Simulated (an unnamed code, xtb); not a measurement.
# Relative energy of two isomers of C4H5FO2

We compare I, `O=C1CCO[C@@H]1F`, a singlet, with II, `C[C@]1(F)COC1=O`, a singlet. Both are isolated molecules in the gas phase, relaxed with PBE0-D3(BJ)/def2-SVP; the shapes shown needn't be the lowest conformers.

I (Å):

```xyz
12

C    -1.5237    0.0716    0.5208
C    -0.2447    0.8754    0.6756
C     0.8092   -0.0488    0.0820
C    -1.0885   -1.2945   -0.0386
F    -1.3674   -1.2788   -1.3871
O    -2.6434    0.4027    0.7821
O     0.2529   -1.3624    0.1885
H    -0.0837    1.0541    1.7510
H    -0.3407    1.8544    0.1858
H     1.0091    0.1863   -0.9766
H     1.7622   -0.0534    0.6253
H    -1.5985   -2.1583    0.4123
```

II (Å):

```json
{"atom": "C", "x (Å)": "-0.4142", "y (Å)": "1.2823", "z (Å)": "0.4416"}
{"atom": "C", "x (Å)": "0.0345", "y (Å)": "-0.1396", "z (Å)": "0.2466"}
{"atom": "C", "x (Å)": "-0.7208", "y (Å)": "-1.0191", "z (Å)": "-0.7574"}
{"atom": "C", "x (Å)": "-0.5115", "y (Å)": "-1.1658", "z (Å)": "1.2605"}
{"atom": "F", "x (Å)": "1.3926", "y (Å)": "-0.1855", "z (Å)": "0.1124"}
{"atom": "O", "x (Å)": "-1.2220", "y (Å)": "-1.8420", "z (Å)": "0.3209"}
{"atom": "O", "x (Å)": "-0.4290", "y (Å)": "-1.3780", "z (Å)": "2.4221"}
{"atom": "H", "x (Å)": "-0.1054", "y (Å)": "1.8926", "z (Å)": "-0.4199"}
{"atom": "H", "x (Å)": "0.0497", "y (Å)": "1.6894", "z (Å)": "1.3511"}
{"atom": "H", "x (Å)": "-1.5066", "y (Å)": "1.3403", "z (Å)": "0.5487"}
{"atom": "H", "x (Å)": "-0.0589", "y (Å)": "-1.5882", "z (Å)": "-1.4249"}
{"atom": "H", "x (Å)": "-1.5412", "y (Å)": "-0.5483", "z (Å)": "-1.3166"}
```

Quicker runs give these differences E(II) − E(I): GFN2-xTB +3.94 kcal/mol; HF/STO-3G +8.57 kcal/mol (at GFN2-xTB geometries); r2SCAN-D4/def2-SVP −0.19 kcal/mol (at GFN2-xTB geometries).

**Question.** Estimate which is lower in electronic energy at CCSD(T)/def2-SVP + ΔMP2/def2-TZVPP, and by roughly how much.

**Answer.** Too close to call at this level: CCSD(T)/def2-SVP + ΔMP2/def2-TZVPP gives E(II) − E(I) = +0.68 kcal/mol.

Level by level:

```json
{"level": "GFN2-xTB", "geometry": "GFN2-xTB", "E(II) − E(I) (kcal/mol)": "+3.94", "departure from the last row (kcal/mol)": "+3.26", "job, with rough time for the two": "optimisation"}
{"level": "HF/STO-3G", "geometry": "GFN2-xTB", "E(II) − E(I) (kcal/mol)": "+8.57", "departure from the last row (kcal/mol)": "+7.89", "job, with rough time for the two": "single point, 0.62 s"}
{"level": "r2SCAN-D4/def2-SVP", "geometry": "GFN2-xTB", "E(II) − E(I) (kcal/mol)": "−0.19", "departure from the last row (kcal/mol)": "−0.87", "job, with rough time for the two": "single point, 4.3 s"}
{"level": "PBE0-D3(BJ)/def2-SVP", "geometry": "PBE0-D3(BJ)/def2-SVP", "E(II) − E(I) (kcal/mol)": "+0.31", "departure from the last row (kcal/mol)": "−0.37", "job, with rough time for the two": "optimisation, 42 s"}
{"level": "HF/def2-SVP", "geometry": "PBE0-D3(BJ)/def2-SVP", "E(II) − E(I) (kcal/mol)": "+4.13", "departure from the last row (kcal/mol)": "+3.45", "job, with rough time for the two": "part of the CCSD(T) run"}
{"level": "MP2/def2-SVP", "geometry": "PBE0-D3(BJ)/def2-SVP", "E(II) − E(I) (kcal/mol)": "−0.48", "departure from the last row (kcal/mol)": "−1.16", "job, with rough time for the two": "part of the CCSD(T) run"}
{"level": "CCSD(T)/def2-SVP", "geometry": "PBE0-D3(BJ)/def2-SVP", "E(II) − E(I) (kcal/mol)": "+0.49", "departure from the last row (kcal/mol)": "−0.19", "job, with rough time for the two": "single point"}
{"level": "CCSD(T)/def2-SVP + ΔMP2/def2-TZVPP", "geometry": "PBE0-D3(BJ)/def2-SVP", "E(II) − E(I) (kcal/mol)": "+0.68", "departure from the last row (kcal/mol)": "", "job, with rough time for the two": "single point, 65 s"}
```

As drawn, both hold the same kinds of bond in the same numbers. Structure I has 0 methyl groups, II 1. Structure I has a 5-membered ring, II a 4-membered ring.

The largest departure from CCSD(T)/def2-SVP + ΔMP2/def2-TZVPP is that of HF/STO-3G, 7.89 kcal/mol. The last row adds to CCSD(T) the change of the MP2 difference between the two basis sets, here +0.19 kcal/mol.

With thermal terms from frequencies at re-optimised GFN2-xTB minima (ideal gas, soft modes damped towards free rotors, one conformer each, 298.15 K, 1 atm): the zero-point term adds −0.28 kcal/mol; ΔH is +0.73 and ΔG +0.25 kcal/mol.

The correlated steps freeze 7 core orbitals. Programs: unnamed code, xtb 6.7.1; the last row on 2 threads of Intel(R) Xeon(R) Processor on a shared host.
